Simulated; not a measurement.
`C=C(F)C(F)(F)F` + CH₃SH → `C=C(F)CS` + trifluoromethane at 500 K and 1 bar (formal exchange of groups at a C–C bond).

Gas-phase electronic energies from the program, PBE0-D4/def2-TZVP geometries. CCSD(T)/CBS is the MP2 limit (def2-TZVPP, def2-QZVPP) plus CCSD(T) − MP2 in def2-TZVPP, frozen cores. This one scheme is used for every species. One conformer a species, not always the lowest.

```tsv
species	CCSD(T)/CBS energy (Eh)	H − E (kJ/mol)	S (J/(mol·K))
`C=C(F)C(F)(F)F`	-514.49778	173.7	395.3
CH₃SH	-438.22835	145.1	283.7
`C=C(F)CS`	-614.70294	231.1	381.3
`FC(F)F`	-338.02896	90.5	290.1
```

H − E and S are ideal-gas, rigid-rotor, harmonic terms from PBE0-D4/def2-TZVP, for one conformer and one mirror image of each species. 1 Eh = 2625.50 kJ/mol, R = 8.31446 J/(mol·K).

Q: By hand: ΔE, ΔH, ΔS and ΔG.

A: ΔE = (-614.70294) + (-338.02896) − (-514.49778) − (-438.22835) = -0.00577 Eh = -15.1 kJ/mol. Δ(H − E) = 231.1 + 90.5 − 173.7 − 145.1 = 2.8, so ΔH = -12.3 kJ/mol. ΔS = 381.3 + 290.1 − 395.3 − 283.7 = -7.6 J/(mol·K). ΔG = -12.3 − 500 × (-7.6)/1000 = -8.5 kJ/mol.

Q: By hand: the equilibrium constant, and the temperature at which ΔG would vanish if ΔH and ΔS stayed fixed.

A: log₁₀ K = −ΔG/(RT ln 10) = 0.9. ΔG = 0 at ΔH/ΔS = 1618 K, though so small a ΔS makes that figure unsure.

The number of gas molecules stays the same, so ΔS is small and ΔH decides. A doubt of 5 kJ/mol in ΔE shifts log₁₀ K by 0.5 here. Other conformers and mirror images would add mixing entropy, several J/(mol·K) or more a flexible species. These are equilibria of isolated gas molecules and say nothing of rates. Largest T1 diagnostic: 0.012 (customary marks: 0.02 for closed shells, 0.045 for open ones).

Wall times of runs on species here (5 to 10 atoms): PBE0-D4/def2-TZVPP single point (4 runs), 0.35 to 2.5 s each; PBE0-D4/def2-TZVP relaxation (4 runs), 2.7 to 24 s each; MP2/def2-QZVPP single point (2 runs), 20 s each; CCSD(T)/def2-QZVPP single point (2 runs), 14 to 44 s each; CCSD(T)/def2-TZVPP single point (4 runs), 1.4 s to 3.3 min each; PBE0-D4/def2-TZVP vibrational analysis (4 runs), 7.5 s to 2.2 min each. They ran on 4 threads of various Arm Neoverse and Intel Xeon processors (where recorded). Some hosts were shared, and the program was a development build.
